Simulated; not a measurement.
Consider the ligand exchange at the Si–N bond: `N[SiH2][AlH2]` + `[OH][AlH][SiH3]` → `[AlH2][SiH2][O][AlH][SiH3]` + NH₃.

Gas-phase electronic energies from the program, PBE0-D4/def2-TZVP geometries. CBS: MP2 limit from def2 TZ/QZ plus the TZ coupled-cluster correction, frozen cores. This one scheme is used for every species. Functionals use def2-TZVPP. HSE06 is defined as in plane-wave codes. One conformer a species, not always the lowest. Close contacts that the SMILES don't draw, and that count in the energies: H···Al 1.82 Å in `[AlH2][SiH2][O][AlH][SiH3]`.

```
         level  ΔE (kcal/mol)  difference from CCSD(T)/CBS
     revPBE-D4          -30.1                         -2.5
        B97M-V          -30.3                         -2.7
      PBE-QIDH          -29.0                         -1.4
           PBE          -27.8                         -0.2
          BLYP          -18.6                          9.0
         HSE06          -27.9                         -0.3
  MP2/def2-SVP          -22.9                          4.7
 CCSD/def2-SVP          -21.3                          6.3
MP2/def2-TZVPP          -27.3                          0.3
  HF/CBS(def2)          -13.9                         13.7
   CCSD(T)/CBS          -27.6                            0
```

Largest T1 diagnostic among the species: 0.015.

At CCSD(T), def2-SVP lies +4.4 kcal/mol from the extrapolated value and def2-TZVPP +0.6 kcal/mol. From r2SCAN to r2SCAN0 (25 % exact exchange), in def2-TZVPP and without D4, ΔE moves by +0.9 kcal/mol. In def2-TZVPP, CCSD(T) changes the Hartree–Fock value by −13.3 kcal/mol (the triples alone add −2.4 kcal/mol) and MP2 changes it by −13.6 kcal/mol.

CCSD(T)/CBS has its own doubt, a few kJ/mol and more with outer-core shells, so smaller differences from it don't rank the levels.

Wall times of runs on species here (4 to 13 atoms): CCSD(T)/def2-SVP single point (4 runs), 0.51 to 7 s each; revPBE-D4/def2-TZVPP single point (4 runs), 0.56 to 3.9 s each; PBE0-D4/def2-TZVPP single point (4 runs), 0.46 to 7 s each; B97M-V/def2-TZVPP single point (4 runs), 1.2 to 17 s each; CCSD(T)/def2-TZVPP single point (4 runs), 1.6 s to 15 min each; PBE0-D4/def2-TZVP vibrational analysis (4 runs), 7.5 s to 5 min each. They ran on 2 to 4 threads of various AMD EPYC and Arm Neoverse processors (where recorded). Some hosts were shared with other jobs. The program was a development build.
